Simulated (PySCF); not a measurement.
**The 25-electron isoelectronic series, non-relativistic**

All values are computed (PySCF 2.14, energy differences of UHF-based or UKS calculations, no spin-orbit coupling). Each ion has its own even-tempered basis scaled to its charge (16s10p7d4f3g for the first); frozen: [Ne]. Ionisation energies in eV.

```json
{"ion": "Po(59+)", "configuration": "[Ar] 3d7 (4F)", "UHF": "6258.2", "LDA": "6256.8", "PBE": "6258.2", "PBE0": "6258.8", "r2SCAN": "6261.0", "MP2 (outer shells)": "6259.1", "NIST (with spin-orbit, Breit and QED)": "6248 ± 7 (t)"}
{"ion": "Rn(61+)", "configuration": "[Ar] 3d7 (4F)", "UHF": "6656.0", "LDA": "6654.5", "PBE": "6656.0", "PBE0": "6656.6", "r2SCAN": "6658.9", "MP2 (outer shells)": "6657.0", "NIST (with spin-orbit, Breit and QED)": "6646 ± 12 (t)"}
{"ion": "Ra(63+)", "configuration": "[Ar] 3d7 (4F)", "UHF": "7065.9", "LDA": "7064.2", "PBE": "7065.8", "PBE0": "7066.4", "r2SCAN": "7068.8", "MP2 (outer shells)": "7066.8", "NIST (with spin-orbit, Breit and QED)": "7056 ± 19 (t)"}
{"ion": "Th(65+)", "configuration": "[Ar] 3d7 (4F)", "UHF": "7488.0", "LDA": "7486.2", "PBE": "7487.8", "PBE0": "7488.4", "r2SCAN": "7490.9", "MP2 (outer shells)": "7488.9", "NIST (with spin-orbit, Breit and QED)": "7480 ± 30 (t)"}
{"ion": "U(67+)", "configuration": "[Ar] 3d7 (4F)", "UHF": "7922.0", "LDA": "7920.1", "PBE": "7921.8", "PBE0": "7922.5", "r2SCAN": "7924.9", "MP2 (outer shells)": "7922.9", "NIST (with spin-orbit, Breit and QED)": "7910 ± 40 (t)"}
{"ion": "Np(68+)", "configuration": "[Ar] 3d7 (4F)", "UHF": "8143.7", "LDA": "8141.7", "PBE": "8143.4", "PBE0": "8144.1", "r2SCAN": "8146.6", "MP2 (outer shells)": "8144.6", "NIST (with spin-orbit, Breit and QED)": "8130 ± 50 (t)"}
{"ion": "Pu(69+)", "configuration": "[Ar] 3d7 (4F)", "UHF": "8368.3", "LDA": "8366.2", "PBE": "8368.0", "PBE0": "8368.7", "r2SCAN": "8371.3", "MP2 (outer shells)": "8369.2", "NIST (with spin-orbit, Breit and QED)": "8360 ± 50 (t)"}
{"ion": "Cm(71+)", "configuration": "[Ar] 3d7 (4F)", "UHF": "8826.8", "LDA": "8824.5", "PBE": "8826.4", "PBE0": "8827.1", "r2SCAN": "8829.7", "MP2 (outer shells)": "8827.6", "NIST (with spin-orbit, Breit and QED)": "8820 ± 60 (t)"}
{"ion": "Cf(73+)", "configuration": "[Ar] 3d7 (4F)", "UHF": "9297.1", "LDA": "9294.7", "PBE": "9296.7", "PBE0": "9297.4", "r2SCAN": "9300.1", "MP2 (outer shells)": "9297.9", "NIST (with spin-orbit, Breit and QED)": "9290 ± 90 (t)"}
{"ion": "Fm(75+)", "configuration": "[Ar] 3d7 (4F)", "UHF": "9779.7", "LDA": "9777.1", "PBE": "9779.2", "PBE0": "9779.9", "r2SCAN": "9782.7", "MP2 (outer shells)": "9780.5", "NIST (with spin-orbit, Breit and QED)": "9770 ± 100 (t)"}
```

Each ion has its own basis, so a series isn't perfectly smooth.

NIST values marked (s) are semi-empirical, (t) theoretical. Open shells are high-spin determinants of the terms that Hund's rules give; for the heavier ions, far from LS coupling, these are not the ground levels.

All relativistic terms are absent from the calculated values; where these lie close to NIST, scalar and spin-orbit shifts of opposite sign can cancel.
